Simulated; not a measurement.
Reaction (formal exchange of groups at the Al–C bond): `[CH3][AlH][CH2]S` + `[BH2][AlH2]` → `[BH2][AlH][AlH][CH3]` + CH₃SH

Program: an electronic-structure code. Geometries: PBE0-D4/def2-TZVP. ΔE: electronic, gas phase. CBS: MP2 limit from def2 TZ/QZ plus the TZ coupled-cluster correction, frozen cores. This one scheme is used for every species. Functionals use def2-TZVPP. B3LYP here is the variant with VWN-RPA as its local correlation; programs differ in this. One conformer a species, not always the lowest. Close contacts that the SMILES don't draw, and that count in the energies: S···Al 2.50 Å in `[CH3][AlH][CH2]S`.

`[CH3][AlH][CH2]S`:

```xyz
11

C     1.519    1.157   -0.150
Al    0.348   -0.238    0.553
C    -0.929   -1.120   -0.644
S    -2.077    0.148    0.078
H     1.634    1.984    0.556
H     2.522    0.760   -0.343
H     1.147    1.569   -1.092
H     0.403   -0.787    2.045
H    -0.870   -0.865   -1.702
H    -1.357   -2.113   -0.530
H    -2.341   -0.495    1.229
```

`[BH2][AlH2]`:

```xyz
6

B    -0.269    0.090   -1.077
Al    0.242   -0.081    0.968
H    -1.225   -0.454   -1.558
H     0.372    0.741   -1.856
H    -0.328    0.946    2.045
H     1.209   -1.241    1.478
```

`[BH2][AlH][AlH][CH3]`:

Cartesian coordinates in Å:
```
B 0.678 2.532 -1.442
Al 1.298 0.591 -0.918
Al -0.403 -1.224 -0.154
C -0.963 -1.491 1.707
H 0.334 2.828 -2.554
H 0.570 3.417 -0.636
H 2.856 0.225 -0.990
H -1.076 -2.188 -1.240
H -0.453 -0.849 2.428
H -0.802 -2.533 2.005
H -2.040 -1.309 1.796
```

CH₃SH:

Cartesian coordinates in Å:
```
C -0.473 0.131 0.013
S 1.004 -0.606 -0.720
H -0.757 -0.374 0.935
H -1.273 -0.003 -0.716
H -0.342 1.198 0.191
H 1.840 -0.345 0.297
```

CCSD(T)/CBS gives +0.13 eV.

Q: Another level gave +0.11 eV. Which?
A. HF/def2-TZVPP
B. MP2/def2-TZVPP
C. B3LYP-D4/def2-TZVPP
D. PBE0-D4/def2-TZVPP

A: C. B3LYP-D4 0.11, MP2/def2-TZVPP 0.24, PBE0-D4 0.05, HF/def2-TZVPP -0.01 eV.

Largest T1 diagnostic among the species: 0.013.

In def2-TZVPP, CCSD(T) changes the Hartree–Fock value by +0.12 eV (the triples alone add +0.03 eV) and MP2 changes it by +0.25 eV. The D4 term adds +0.08 eV with B3LYP and +0.04 eV with PBE0; it sums over pairs of atoms, weighted by their polarisabilities, and B3LYP, whose exchange is more repulsive, gets the larger term.

CCSD(T)/CBS has its own doubt, a few kJ/mol and more with outer-core shells, so smaller differences from it don't rank the levels.

Wall-clock times of runs on species here (6 to 11 atoms): PBE0-D4/def2-TZVPP single point (4 runs), 0.35 to 5 s each; B3LYP-D4/def2-TZVPP single point (4 runs), 0.5 to 8 s each; PBE0-D4/def2-TZVP relaxation (4 runs), 2.7 to 65 s each; PBE0-D4/def2-TZVP vibrational analysis (4 runs), 7.5 s to 3.6 min each; CCSD(T)/def2-TZVPP single point (4 runs), 1.4 s to 8.4 min each. They ran on 2 to 4 threads of various Arm Neoverse and Intel Xeon processors. The hosts were shared with other jobs. The program was a development build.
